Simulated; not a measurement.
The numbers below are computed, except where a source is named.
Pa I, 91 electrons, occupied as [Rn] 5f2 6d1 7s2.

Code: a radial shooting solver on a logarithmic mesh with Libxc functionals. Model: scalar-relativistic Kohn-Sham, PBEsol, spin-unpolarised, spherical densities, finite nucleus; Fermi nuclear charge, rms radius 5.6995 fm; hard spherical wall at 8 bohr.

Energy parts (eV):
| part | energy |
|---|---|
| total | -739711.33 |
| kinetic | 864890.41 |
| electron-nucleus | -1868314.63 |
| Hartree | 276117.79 |
| exchange-correlation | -12404.90 |

Orbitals (lengths in bohr, moments of r in powers of bohr; r(max) is where P^2 peaks; r(90%) holds 90 % of the orbital's charge):
orbital  occ.  eigenvalue (eV)  r(90%)    r(max)      <r^2>   <1/r>
1s          2        -112851.3  0.0257  0.008293  0.0002703   120.2
2s          2        -21014.52  0.0910   0.04915   0.004043   28.32
2p          6        -17538.21  0.0885   0.04185   0.003592   23.81
3s          2        -5284.813   0.221    0.1390    0.02589   10.45
3p          6        -4316.459   0.231    0.1414    0.02763   9.180
3d         10        -3458.588   0.217    0.1155    0.02299   8.529
4s          2        -1335.409   0.466    0.3097     0.1199   4.558
4p          6        -1018.725   0.506    0.3305     0.1396   4.022
4d         10        -694.1366   0.539    0.3337     0.1527   3.633
4f         14        -348.2173   0.562    0.2907     0.1539   3.287
5s          2        -293.4474   0.963    0.6463     0.5200   2.045
5p          6        -196.1288    1.09    0.7178     0.6618   1.766
5d         10         -92.3534    1.32    0.8153     0.9341   1.457
5f          2          -1.6725    2.70     1.113      3.339  0.8500
6s          2         -44.9182    2.14     1.383      2.546  0.8711
6p          6         -21.7180    2.70     1.653      3.927  0.6917
6d          1          -1.7536    4.85     2.482      11.43  0.4014
6f          0           6.5555    6.55     5.258      26.64  0.2560
7s          2          -3.5603    5.47     3.540      16.48  0.3175
7p          0           0.2813    6.15     4.510      22.43  0.2656
7d          0           6.2010    6.67     5.677      25.93  0.2910

The highest occupied level is 5f at -1.672 eV. Summed over all electrons, <r^2> = 99.32 bohr^2, which gives a Langevin (diamagnetic) susceptibility term of -78.7 x 10^-6 cm^3/mol. The pressure on the wall is 0.713 GPa. The density falls to 0.001 e/bohr^3 at r = 5.38 bohr.

Run time: the run behind this took 0.18 s of wall time on one thread (processor not recorded).
